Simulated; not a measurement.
Relaxation of C2H6Cl2Si (intended: SMILES [SiH3][C@@H](Cl)CCl; all coordinates scaled by 0.85). Method: PBE0/def2-TZVP, restricted.

Input:
```yaml
crystal:
  periodic: [false, false, false]
  atoms:
    - { symbol: Si, position_ang: [1.2685, -0.1084, 0.2019] }
    - { symbol: C, position_ang: [-0.2226, 0.4492, 0.2532] }
    - { symbol: Cl, position_ang: [-0.2479, 1.8159, -0.4033] }
    - { symbol: C, position_ang: [-1.0352, -0.3668, -0.3497] }
    - { symbol: Cl, position_ang: [-2.4745, 0.0759, -0.1715] }
    - { symbol: H, position_ang: [1.3158, -1.2236, 0.7643] }
    - { symbol: H, position_ang: [1.6291, -0.2265, -0.989] }
    - { symbol: H, position_ang: [2.0308, 0.687, 0.7921] }
    - { symbol: H, position_ang: [-0.4735, 0.5379, 1.1589] }
    - { symbol: H, position_ang: [-0.953, -1.234, 0.0154] }
    - { symbol: H, position_ang: [-0.8376, -0.4065, -1.2724] }
basis:
  gaussian: { orbitals: def2-TZVP }
hamiltonian:
  xc: pbe0
magnetization:
  spin_polarized: false
relax:
  f_tol: 0.004
  max_steps: 150
  escape_saddle: false
```

Output:

```
[...]
[...]
integrals: 0.17 GiB planned
1428 factors; their error is unknown
mean field: 1.44 GiB planned
mean field evaluation 1: about -35061.8867 eV, gradient 7.5e1 eV
mean field evaluation 2: about -35050.1669 eV, gradient 1.0e2 eV
mean field evaluation 4: about -35073.2077 eV, gradient 2.9e0 eV
mean field evaluation 8: about -35073.2294 eV, gradient 2.5e-2 eV
mean field evaluation 16: about -35073.3318 eV, gradient 1.3e-4 eV
mean field -35073.33180588 eV, -1288.9211703081 hartree, gradient 1.5e-5 eV, S^2 0.000000; 0 other end points of the search recorded, 0 dependent functions left out
the calculation of the forces begins
reference -35073.33183660 eV, -1288.9211714368 hartree; 33, 33 occupied and 176, 176 virtual orbitals, 1428 factors
relax step   1: F+E_penalty+E_count = -35073.33180588 eV  Δ(F+E_penalty+E_count) = +0.000e0 eV  max|allowed force component| = 1.215e1 eV/Å  Δτ_max = 0.0000 Å  (28 SCF iters, accepted)
these checks for a lower state are left out or cut short: starts, cluster_reference, orbital_swaps, neighbouring_geometries, increment
integrals: 0.17 GiB planned
1428 factors; their error is unknown
mean field: 1.41 GiB planned
mean field -35080.16967643 eV, -1289.1724574157 hartree, gradient 2.2e-5 eV, S^2 0.000000; 0 other end points of the search recorded, 0 dependent functions left out
the calculation of the forces begins
reference -35080.16970848 eV, -1289.1724585935 hartree; 33, 33 occupied and 176, 176 virtual orbitals, 1428 factors
relax step   2: F+E_penalty+E_count = -35080.16967643 eV  Δ(F+E_penalty+E_count) = -6.838e0 eV  max|allowed force component| = 5.608e0 eV/Å  Δτ_max = 0.1951 Å  (35 SCF iters, accepted)
these checks for a lower state are left out or cut short: starts, cluster_reference, orbital_swaps, neighbouring_geometries, increment
integrals: 0.16 GiB planned
1428 factors; their error is unknown
mean field: 1.38 GiB planned
mean field evaluation 32: about -35082.1409 eV, gradient 3.9e-3 eV
mean field -35082.14092272 eV, -1289.2448993807 hartree, gradient 6.1e-6 eV, S^2 0.000000; 0 other end points of the search recorded, 0 dependent functions left out
the calculation of the forces begins
reference -35082.14095607 eV, -1289.2449006065 hartree; 33, 33 occupied and 176, 176 virtual orbitals, 1428 factors
relax step   3: F+E_penalty+E_count = -35082.14092272 eV  Δ(F+E_penalty+E_count) = -1.971e0 eV  max|allowed force component| = 1.430e0 eV/Å  Δτ_max = 0.1945 Å  (38 SCF iters, accepted)
these checks for a lower state are left out or cut short: starts, cluster_reference, orbital_swaps, neighbouring_geometries, increment
integrals: 0.16 GiB planned
1428 factors; their error is unknown
mean field: 1.37 GiB planned
mean field -35082.19909739 eV, -1289.2470372605 hartree, gradient 1.7e-5 eV, S^2 0.000000; 0 other end points of the search recorded, 0 dependent functions left out
the calculation of the forces begins
reference -35082.19913151 eV, -1289.2470385145 hartree; 33, 33 occupied and 176, 176 virtual orbitals, 1428 factors
relax step   4: F+E_penalty+E_count = -35082.19909739 eV  Δ(F+E_penalty+E_count) = -5.817e-2 eV  max|allowed force component| = 1.511e0 eV/Å  Δτ_max = 0.1180 Å  (30 SCF iters, accepted)
these checks for a lower state are left out or cut short: starts, cluster_reference, orbital_swaps, neighbouring_geometries, increment
integrals: 0.16 GiB planned
1428 factors; their error is unknown
mean field: 1.37 GiB planned
mean field -35082.31622130 eV, -1289.2513414848 hartree, gradient 8.3e-6 eV, S^2 0.000000; 0 other end points of the search recorded, 0 dependent functions left out
the calculation of the forces begins
reference -35082.31625527 eV, -1289.2513427331 hartree; 33, 33 occupied and 176, 176 virtual orbitals, 1428 factors
relax step   5: F+E_penalty+E_count = -35082.31622130 eV  Δ(F+E_penalty+E_count) = -1.171e-1 eV  max|allowed force component| = 3.696e-1 eV/Å  Δτ_max = 0.0839 Å  (30 SCF iters, accepted)
these checks for a lower state are left out or cut short: starts, cluster_reference, orbital_swaps, neighbouring_geometries, increment
integrals: 0.16 GiB planned
1428 factors; their error is unknown
mean field: 1.37 GiB planned
mean field -35082.32555105 eV, -1289.2516843467 hartree, gradient 7.0e-6 eV, S^2 0.000000; 0 other end points of the search recorded, 0 dependent functions left out
the calculation of the forces begins
reference -35082.32558499 eV, -1289.2516855941 hartree; 33, 33 occupied and 176, 176 virtual orbitals, 1428 factors
relax step   6: F+E_penalty+E_count = -35082.32555105 eV  Δ(F+E_penalty+E_count) = -9.330e-3 eV  max|allowed force component| = 5.220e-2 eV/Å  Δτ_max = 0.0288 Å  (32 SCF iters, accepted)
these checks for a lower state are left out or cut short: starts, cluster_reference, orbital_swaps, neighbouring_geometries, increment
integrals: 0.16 GiB planned
1428 factors; their error is unknown
mean field: 1.37 GiB planned
mean field -35082.32654019 eV, -1289.2517206970 hartree, gradient 7.1e-6 eV, S^2 0.000000; 0 other end points of the search recorded, 0 dependent functions left out
the calculation of the forces begins
reference -35082.32657415 eV, -1289.2517219449 hartree; 33, 33 occupied and 176, 176 virtual orbitals, 1428 factors
relax step   7: F+E_penalty+E_count = -35082.32654019 eV  Δ(F+E_penalty+E_count) = -9.891e-4 eV  max|allowed force component| = 1.432e-2 eV/Å  Δτ_max = 0.0242 Å  (32 SCF iters, accepted)
these checks for a lower state are left out or cut short: starts, cluster_reference, orbital_swaps, neighbouring_geometries, increment
integrals: 0.16 GiB planned
1428 factors; their error is unknown
mean field: 1.37 GiB planned
mean field evaluation 64: about -35082.2273 eV, gradient 6.4e-4 eV
mean field -35082.32667186 eV, -1289.2517255356 hartree, gradient 7.1e-6 eV, S^2 0.000000; 0 other end points of the search recorded, 0 dependent functions left out
the calculation of the forces begins
reference -35082.32670580 eV, -1289.2517267831 hartree; 33, 33 occupied and 176, 176 virtual orbitals, 1428 factors
relax step   8: F+E_penalty+E_count = -35082.32667186 eV  Δ(F+E_penalty+E_count) = -1.317e-4 eV  max|allowed force component| = 6.121e-3 eV/Å  Δτ_max = 0.0094 Å  (33 SCF iters, accepted)
these checks for a lower state are left out or cut short: starts, cluster_reference, orbital_swaps, neighbouring_geometries, increment
integrals: 0.16 GiB planned
1428 factors; their error is unknown
mean field: 1.37 GiB planned
mean field -35082.32670666 eV, -1289.2517268146 hartree, gradient 7.1e-6 eV, S^2 0.000000; 0 other end points of the search recorded, 0 dependent functions left out
the calculation of the forces begins
reference -35082.32674060 eV, -1289.2517280617 hartree; 33, 33 occupied and 176, 176 virtual orbitals, 1428 factors
relax step   9: F+E_penalty+E_count = -35082.32670666 eV  Δ(F+E_penalty+E_count) = -3.480e-5 eV  max|allowed force component| = 3.340e-3 eV/Å  Δτ_max = 0.0099 Å  (33 SCF iters, accepted)
integrals: 0.16 GiB planned
1428 factors; their error is unknown
mean field: 1.37 GiB planned
mean field evaluation 96: about -35082.3267 eV, gradient 1.1e-3 eV
mean field -35082.32670666 eV, -1289.2517268146 hartree, gradient 7.1e-6 eV, S^2 0.000000; 1 other end points of the search recorded, 0 dependent functions left out
the calculation of the forces begins
reference -35082.32674060 eV, -1289.2517280617 hartree; 33, 33 occupied and 176, 176 virtual orbitals, 1428 factors
Total energy: -35082.32674060 eV, -1289.2517280617 hartree
Atom 0 at     1.524013    -0.130759     0.237793 Å, force     0.001043    -0.001445    -0.003340 eV/Å
Atom 1 at    -0.266358     0.501498     0.288487 Å, force     0.000233     0.001390    -0.001192 eV/Å
Atom 2 at    -0.257713     2.126775    -0.464484 Å, force    -0.000771     0.001963    -0.000996 eV/Å
Atom 3 at    -1.230730    -0.422977    -0.404564 Å, force    -0.001186     0.000356     0.000936 eV/Å
Atom 4 at    -2.935525     0.062978    -0.207063 Å, force     0.001609    -0.000170     0.000825 eV/Å
Atom 5 at     1.583829    -1.462908     0.899855 Å, force     0.000049     0.000758    -0.000072 eV/Å
Atom 6 at     1.947969    -0.260997    -1.177941 Å, force    -0.001628     0.000084     0.001587 eV/Å
Atom 7 at     2.390163     0.830270     0.958730 Å, force     0.000474    -0.000029     0.002337 eV/Å
Atom 8 at    -0.574261     0.650124     1.325700 Å, force     0.000231    -0.000349     0.001961 eV/Å
Atom 9 at    -1.144972    -1.425393     0.019022 Å, force    -0.001357    -0.000340    -0.001210 eV/Å
Atom 10 at    -1.036515    -0.468512    -1.475633 Å, force     0.001301    -0.002220    -0.000835 eV/Å
Dipole moment:     0.323964    -0.361850     0.115111 e Å
```

Vibrations at the relaxed geometry, end of the output:

```
Atom 3 at    -1.230730    -0.422977    -0.404564 Å, force    -0.001157     0.000337     0.000944 eV/Å
Atom 4 at    -2.935525     0.062978    -0.207064 Å, force     0.001580    -0.000157     0.000819 eV/Å
Atom 5 at     1.583829    -1.462908     0.899855 Å, force     0.000078     0.000747    -0.000077 eV/Å
Atom 6 at     1.947968    -0.260997    -1.177941 Å, force    -0.001629     0.000084     0.001584 eV/Å
Atom 7 at     2.390163     0.830271     0.958730 Å, force     0.000475    -0.000028     0.002333 eV/Å
Atom 8 at    -0.574261     0.650124     1.325700 Å, force     0.000239    -0.000350     0.001966 eV/Å
Atom 9 at    -1.144972    -1.425393     0.019022 Å, force    -0.001339    -0.000328    -0.001205 eV/Å
Atom 10 at    -1.036515    -0.468512    -1.475633 Å, force     0.001301    -0.002215    -0.000832 eV/Å
Dipole moment:     0.323964    -0.361850     0.115111 e Å
Vibrations: 96.31 136.19 162.17 176.53 290.72 353.83 556.34 615.16 696.08 746.02 806.20 910.29 931.05 940.76 944.15 1075.49 1155.95 1179.23 1274.86 1331.66 1458.95 2217.24 2246.38 2261.93 3085.92 3099.38 3152.04 cm⁻¹, zero-point energy 1.977601 eV
```

Outcome: the intended bonds are there; minimum. Bonds are judged by distance (1.2 times the sum of covalent radii, 1.32 for bridging hydrogen, 1.5 where pieces are held stiffly; atoms across a flat four-ring of two O, N, S or halogen bridges, and doubly bridged s-block atoms, are not joined).
